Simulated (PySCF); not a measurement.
C₈H₉O (doublet state).
Geometry (GFN2-xTB, Å), atoms numbered from 1 in this order:
```xyz
18
C8H9O angstrom
C      2.847    0.033   -0.806
C      2.025   -0.209    0.314
O      2.484   -0.588    1.401
C      0.549   -0.089    0.135
C     -0.011    0.746   -0.742
C     -1.482    0.962   -0.858
C     -2.272    0.165    0.130
C     -1.723   -0.671    0.996
C     -0.255   -0.907    1.097
H      3.902   -0.162   -0.718
H      2.447    0.218   -1.784
H      0.599    1.347   -1.403
H     -1.707    2.029   -0.735
H     -1.800    0.708   -1.878
H     -3.343    0.312    0.104
H     -2.338   -1.230    1.688
H      0.103   -0.687    2.110
H     -0.034   -1.970    0.938
```

The hyperfine couplings belong to this conformer and change with its torsions.

The species is `[CH2]C(=O)C1=CCC=CC1` [radical].

Method: UKS B3LYP, pcH-1 on C H O, non-relativistic, mean-field spin-orbit, GIAO (PySCF 2.14.0). Isolated species at its GFN2-xTB geometry (one conformer only). A GFN2-xTB geometry isn't a minimum of the functional, and hyperfine couplings can be far from their values at a DFT geometry. The frame is twisted about the C2–C4 bond at this geometry (dihedral O3–C2–C4–C9 = -22°); couplings at other torsion angles weren't computed. The SCF solution wasn't tested for stability.

Question: The isotropic 13C couplings are +69.2, -40.6, +2.4, -1.6 MHz. Assign them to C1; C2; C5; C9.

Answer: 
```json
{"site": "C1", "a_iso (MHz)": "+69.2", "ρ(0) (bohr⁻³)": "+0.0616", "position": "largest spin population", "distance from C1 (Å)": "0.00", "spin population": "+0.88", "largest |T| (MHz)": "132.1"}
{"site": "C2", "a_iso (MHz)": "-40.6", "ρ(0) (bohr⁻³)": "-0.0361", "position": "1 bond from C1", "distance from C1 (Å)": "1.41", "spin population": "-0.13", "largest |T| (MHz)": "16.0"}
{"site": "C5", "a_iso (MHz)": "+2.4", "ρ(0) (bohr⁻³)": "+0.0022", "position": "3 bonds from C1", "distance from C1 (Å)": "2.95", "spin population": "+0.01", "largest |T| (MHz)": "3.4"}
{"site": "C9", "a_iso (MHz)": "-1.6", "ρ(0) (bohr⁻³)": "-0.0014", "position": "3 bonds from C1", "distance from C1 (Å)": "3.76", "spin population": "0.00", "largest |T| (MHz)": "0.6"}
```

ρ(0) is the spin density at the nucleus and T the dipolar tensor; entries for several nuclei are means. The largest Mulliken spin populations are on C1 (+0.88), O3 (+0.30) and C2 (-0.13). The angles at C1 add up to 358.9°, so it is planar; its axial dipolar tensor and the negative couplings of its protons fit spin in a p orbital normal to that plane.

Class means assume fast exchange of nuclei equivalent by connectivity; if that motion is slow, each nucleus keeps its own coupling. H10 and H11 aren't averaged: C1 is flat or nearly so (angle sum 359°), and its turn about the short C1–C2 bond (1.41 Å) is taken as slow.

On one thread of an Arm Neoverse V1, no GPU, shared host, this took 2.0 min (grids of density and orbitals included) and 1.1 GiB of memory at its peak.
